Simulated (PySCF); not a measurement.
CH3F3OSi, SMILES F[Si](F)(O)CF. Atoms are numbered in the order given.

```xyz
9

O     -1.1832     0.5206     1.0125
Si    -0.3126    -0.2652    -0.1242
F     -0.4954    -1.8555     0.0447
F     -0.8419     0.0740    -1.6084
C      1.4951     0.2177     0.0583
F      1.5072     1.4674     0.6860
H     -0.7237     1.2728     1.4069
H      2.0210     0.2970    -0.9075
H      2.0460    -0.5015     0.6882
```
Charge 0, spin multiplicity 1.

The structure is a stationary point at ωB97X-D3(BJ)/def2-SVP. This is a generated structure with no PubChem entry under its InChIKey; it may be hypothetical. One conformer was computed; it need not be the lowest.

All values below come from PBE/def2-TZVP (PySCF).

Atomic charges (e):

```tsv
atom	meta-Löwdin	IAO	Mulliken
O1	-0.72	-0.77	-0.45
Si2	1.53	1.69	0.76
F3	-0.47	-0.51	-0.27
F4	-0.47	-0.51	-0.27
C5	-0.22	-0.32	-0.13
F6	-0.30	-0.31	-0.22
H7	0.37	0.39	0.33
H8	0.14	0.17	0.13
H9	0.14	0.17	0.13
```

Computed Mayer and Wiberg (Löwdin basis) orders of the bonds:
| bond | Mayer | Wiberg |
|---|---|---|
| O1–Si2 | 1.29 | 1.73 |
| Si2–F3 | 1.17 | 1.73 |
| Si2–F4 | 1.17 | 1.73 |
| Si2–C5 | 0.97 | 1.07 |
| C5–F6 | 0.97 | 1.63 |
| O1–H7 | 0.86 | 0.99 |
| C5–H8 | 0.94 | 0.89 |
| C5–H9 | 0.93 | 0.89 |
